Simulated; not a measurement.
Start from `CC(C)BS` and change one element to get `C[CH](C)[AlH][SH]`.

PBE0-D4/def2-TZVP geometries, multiplicity 1. Each molecule was computed in one conformer, which needn't be the lowest.

```csv
property,`CC(C)BS`
HOMO energy (B3LYP/def2-TZVPP) / eV,-7.88
LUMO energy (PBE0/def2-TZVPP) / eV,-0.80
HOMO–LUMO gap (B3LYP/def2-TZVPP) / eV,6.89
LUMO energy (PBE/def2-TZVPP) / eV,-1.76
HOMO–LUMO gap (PBE0/def2-TZVPP) / eV,7.33
size of the dipole moment (PBE/def2-TZVPP) / D,1.28
```

Problem. What does the change do to each property? (Estimate.)

Solution. The calculation gave: 
| property | `C[CH](C)[AlH][SH]` | shift |
| --- | --- | --- |
| HOMO energy (B3LYP/def2-TZVPP) / eV | -7.19 | 0.69 |
| LUMO energy (PBE0/def2-TZVPP) / eV | -0.98 | -0.18 |
| HOMO–LUMO gap (B3LYP/def2-TZVPP) / eV | 6.01 | -0.88 |
| LUMO energy (PBE/def2-TZVPP) / eV | -1.74 | 0.02 |
| HOMO–LUMO gap (PBE0/def2-TZVPP) / eV | 6.40 | -0.93 |
| size of the dipole moment (PBE/def2-TZVPP) / D | 1.86 | 0.58 |

With PBE0 the HOMO rises by 0.75 eV and the LUMO falls by 0.18 eV, so the gap narrows by about 0.93 eV. PBE moves the HOMO by 0.79 eV and ωB97M-V by 0.79 eV. Dipoles are sizes alone; their direction can turn.

B3LYP here is the variant with VWN-RPA as its local correlation; programs differ in this.

Positive LUMOs are unbound, so they and the gaps depend on the basis.

Wall-clock times of runs on species here (14 atoms): PBE0-D4/def2-TZVPP single point (2 runs), 3.8 to 4.7 s each; B97M-V/def2-TZVPP single point (2 runs), 12 to 15 s each; PBE0-D4/def2-TZVP relaxation (2 runs), 27 to 32 s each; PBE0-D4/def2-TZVP vibrational analysis (2 runs), 3.7 to 4.6 min each. They ran on 4 threads of Arm Neoverse V1. The hosts were shared with other jobs. The program was a development build.
